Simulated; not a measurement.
Reactions of `N=C(N)[SiH2]N`.

Isolated molecules relaxed with PBE0-D4/def2-TZVP; ΔE leaves out vibrations. CCSD(T)/CBS is the MP2 limit (def2-TZVPP, def2-QZVPP) plus CCSD(T) − MP2 in def2-TZVPP, frozen cores. This one scheme is used for every species, atoms too. DFT in def2-TZVPP. B3LYP here is the variant with VWN-RPA as its local correlation; programs differ in this. Open shells (•) are unrestricted, without spin–orbit coupling. Spin–orbit coupling would lower the free atoms: a little for C, Si. Bonds to Se are less sure, by a few kJ/mol each and by 10 to 20 or more in all where they break to atoms, as the def2 sets lack core-valence functions. Scalar relativity is left out up to krypton. Each species was taken in one conformer, which may not be the lowest.

```json
{"reaction": "`N=C(N)[SiH2]N` + H₂Se → `N=C(N)[SeH]` + `N[SiH3]`", "CCSD(T)/CBS(def2) (kJ/mol)": "28"}
{"reaction": "`N=C(N)[SiH2]N` + CH₃SH → `CSC(=N)N` + `N[SiH3]`", "CCSD(T)/CBS(def2) (kJ/mol)": "20"}
{"reaction": "`N=C(N)[SiH2]N` + `SS[SiH2]Cl` → `N[SiH2]SS` + `N=C(N)[SiH2]Cl`", "CCSD(T)/CBS(def2) (kJ/mol)": "-6"}
{"reaction": "`N=C(N)[SiH2]N` → `N/C=N/[SiH2]N`", "CCSD(T)/CBS(def2) (kJ/mol)": "?"}
{"reaction": "`N=C(N)[SiH2]N` + CH₄ → `C[SiH2]C(=N)N` + NH₃", "CCSD(T)/CBS(def2) (kJ/mol)": "59"}
{"reaction": "`N=C(N)[SiH2]N` → `N=C(N)N` + `[SiH2]`", "CCSD(T)/CBS(def2) (kJ/mol)": "292"}
{"reaction": "`N=C(N)[SiH2]N` + HCl → `N=C(N)[SiH2]Cl` + NH₃", "CCSD(T)/CBS(def2) (kJ/mol)": "-46"}
{"reaction": "`N=C(N)[SiH2]N` + SiH₄ → `N=C([SiH3])[SiH2]N` + NH₃", "CCSD(T)/CBS(def2) (kJ/mol)": "?"}
{"reaction": "`N=C(N)[SiH2]N` → C• + 7 H• + 3 N• + Si•", "CCSD(T)/CBS(def2) (kJ/mol)": "4294"}
{"reaction": "`N=C(N)[SiH2]N` + H₂ → `N=C(N)[SiH3]` + NH₃", "CCSD(T)/CBS(def2) (kJ/mol)": "?"}
```

Problem. Fill in the missing values. (Estimate.)

Solution. The calculation gave: `N=C(N)[SiH2]N` → `N/C=N/[SiH2]N`: -69.2 kJ/mol; `N=C(N)[SiH2]N` + SiH₄ → `N=C([SiH3])[SiH2]N` + NH₃: +10.3 kJ/mol; `N=C(N)[SiH2]N` + H₂ → `N=C(N)[SiH3]` + NH₃: +39.7 kJ/mol.

Largest T1 diagnostic: 0.014, for `[SiH2]`.

Wall times of runs on species here (2 to 13 atoms): PBE0-D4/def2-TZVPP single point (20 runs), 0.05 to 6 s each; CCSD(T)/def2-QZVPP single point (9 runs), 0.15 to 49 s each; PBE0-D4/def2-TZVP vibrational analysis (14 runs), 0.15 s to 4.4 min each; PBE0-D4/def2-TZVP relaxation (20 runs), 0.15 to 66 s each; MP2/def2-QZVPP single point (11 runs), 12 to 41 s each; CCSD(T)/def2-TZVPP single point (20 runs), 0.1 s to 4.2 min each. They ran on 2 to 4 threads of various AMD EPYC, Arm Neoverse and Intel Xeon processors (where recorded). Some hosts were shared, and the program was a development build.
